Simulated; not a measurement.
One change: `CO[SiH](N)S` becomes `CN[SiH](N)S`.

PBE0-D4/def2-TZVP geometries, multiplicity 1. Each molecule was computed in one conformer, which needn't be the lowest.

| property | `CO[SiH](N)S` |
| --- | --- |
| size of the dipole moment (PBE/def2-TZVPP) / D | 1.27 |
| size of the dipole moment (B3LYP/def2-TZVPP) / D | 1.24 |
| HOMO–LUMO gap (PBE/def2-TZVPP) / eV | 5.77 |
| HOMO energy (PBE/def2-TZVPP) / eV | -6.11 |
| HOMO–LUMO gap (B3LYP/def2-TZVPP) / eV | 7.41 |
| HOMO energy (B3LYP/def2-TZVPP) / eV | -7.10 |

Problem. Give the same properties after the change, and the shifts. (An estimate is asked.)

Solution. The calculation gave: 
```
                                        property  `CN[SiH](N)S`  shift
  size of the dipole moment (PBE/def2-TZVPP) / D           1.66   0.39
size of the dipole moment (B3LYP/def2-TZVPP) / D           1.65   0.41
             HOMO–LUMO gap (PBE/def2-TZVPP) / eV           5.19  -0.58
               HOMO energy (PBE/def2-TZVPP) / eV          -5.43   0.68
           HOMO–LUMO gap (B3LYP/def2-TZVPP) / eV           6.88  -0.53
             HOMO energy (B3LYP/def2-TZVPP) / eV          -6.51   0.59
```

With PBE0 the HOMO rises by 0.62 eV and the LUMO rises by 0.07 eV, so the gap narrows by about 0.55 eV. PBE moves the HOMO by 0.68 eV and ωB97M-V by 0.58 eV. Dipoles are sizes alone; their direction can turn.

Positive LUMOs are unbound, so they and the gaps depend on the basis.

B3LYP here is the variant with VWN-RPA as its local correlation; programs differ in this.

Wall-clock times of runs on species here (12 to 13 atoms): PBE0-D4/def2-TZVPP single point (2 runs), 1.2 to 4 s each; B97M-V/def2-TZVPP single point, 2.9 s; wB97M-V/def2-TZVPP single point (2 runs), 4.2 to 14 s each; PBE0-D4/def2-TZVP vibrational analysis, 72 s; PBE0-D4/def2-TZVP relaxation (2 runs), 22 s to 2.1 min each. They ran on 4 threads of AMD EPYC 9R45 or Arm Neoverse V1. The hosts were shared with other jobs. The program was a development build.
